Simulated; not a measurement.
Pb81+, configuration 1s1 (the NIST ground configuration).

All-electron calculation, non-relativistic Kohn-Sham, LB94 model potential, spin-polarised, spherical densities, point nucleus; open shells are filled with parallel spins first (spin-orbit coupling, left out, can overturn this in heavy ions); relativity is left out, which matters for an element this heavy. Program: a radial shooting solver on a logarithmic mesh with Libxc functionals.

Energy parts (hartree):
part                  energy
kinetic            3359.2685
electron-nucleus  -6721.2677
Hartree              25.6124
(The LB94 potential has no energy functional, so no total or exchange-correlation energy is given.)

Orbitals (lengths in bohr, moments of r in powers of bohr; r(90%) holds 90 % of the orbital's charge):
| orbital | occ. | eigenvalue (hartree) | <r^4> | <r^2> | <r> | r(90%) |
|---|---|---|---|---|---|---|
| 1s up | 1 | -3354.828 | 4.989e-07 | 0.0004467 | 0.01830 | 0.0325 |

The highest occupied level is 1s up at -91290 eV. The electron density at the nucleus is 1.754e+05 e/bohr^3.

Timing: the calculation behind this needed 0.02 s on one thread (processor not recorded).
